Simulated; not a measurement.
Values are calculated unless marked as measured or tabulated.
All-electron atom: Fm II in [Rn] 5f12 7s1 (the NIST ground configuration).

Level of theory: scalar-relativistic Kohn-Sham, LDA (Slater exchange, Perdew-Wang correlation), spin-polarised, spherical densities, finite nucleus; open shells are filled with parallel spins first (spin-orbit coupling, left out, can overturn this in heavy ions); Fermi nuclear charge, rms radius 5.89 fm (estimated from 0.836 A^(1/3) + 0.57 fm) (a radial shooting solver on a logarithmic mesh with Libxc functionals).

Energy parts (hartree):
total: -34675.9025
kinetic: 42350.5585
electron-nucleus: -89231.7354
Hartree: 12739.1139
exchange-correlation: -533.8395

Orbitals (lengths in bohr, moments of r in powers of bohr; <r^-3> diverges for s and p1/2):
orbital  occ.  eigenvalue (hartree)  <r^-3>       <r^4>   <1/r>
1s up       1             -5235.445       -   1.242e-07   143.6
1s down     1             -5235.444       -   1.242e-07   143.6
2s up       1             -1011.938       -  0.00001627   33.92
2s down     1             -1011.937       -  0.00001627   33.92
2p up       3             -813.9338   68270  0.00001626   26.91
2p down     3             -813.9330   68270  0.00001626   26.91
3s up       1             -262.2799       -   0.0005722   12.39
3s down     1             -262.2697       -   0.0005721   12.39
3p up       3             -208.3479   17120   0.0007316   10.45
3p down     3             -208.3372   17120   0.0007316   10.45
3d up       5             -167.3450    1750   0.0005721   9.592
3d down     5             -167.3363    1750   0.0005721   9.592
4s up       1             -70.05449       -     0.01110   5.434
4s down     1             -70.04689       -     0.01109   5.434
4p up       3             -52.49466    4704     0.01615   4.664
4p down     3             -52.48755    4704     0.01614   4.664
4d up       5             -36.88651   445.3     0.01982   4.207
4d down     5             -36.87868   445.3     0.01980   4.207
4f up       7             -21.08953   102.8     0.02010   3.869
4f down     7             -21.07881   102.8     0.02008   3.869
5s up       1             -16.28881       -      0.1798   2.521
5s down     1             -16.25792       -      0.1794   2.523
5p up       3             -10.63746    1222      0.3067   2.139
5p down     3             -10.59970    1224      0.3061   2.140
5d up       5              -5.28991   96.93      0.5930   1.795
5d down     5              -5.24736   97.13      0.5927   1.796
5f up       7              -0.46121   11.39       5.801   1.212
5f down     5              -0.42017   11.32       6.032   1.208
6s up       1              -2.47927       -       4.449   1.062
6s down     1              -2.44211       -       4.485   1.060
6p up       3              -1.19143   177.6       13.07  0.8062
6p down     3              -1.16173   176.0       13.11  0.8040
7s up       1              -0.37453       -       260.3  0.3620
7s down     0              -0.34373       -       282.2  0.3588

The highest occupied level is 7s up at -10.191 eV. Summed over all electrons, <r^2> = 66.56 bohr^2, which gives a Langevin (diamagnetic) susceptibility term of -52.7 x 10^-6 cm^3/mol. Spin moment in Bohr magnetons: 3. The spin density at the nucleus is 329.0 e/bohr^3 (1s 1.0, 2s -1.7, 3s -8.1, 4s 5.7, 5s -27.7, 6s 21.9, 7s 338.0). The density falls to 0.001 e/bohr^3 at r = 4.33 bohr. For comparison, the ionisation energy in NIST's Atomic Spectra Database is 12.4 eV (semi-empirical). In exact Kohn-Sham theory the highest level is minus the ionisation energy, but local and semilocal functionals leave it too shallow, through self-interaction and a potential that decays too fast; potentials with the right tail come closer.

Time and hardware: the calculation behind this took 0.34 s (wall time) on one thread (processor not recorded).
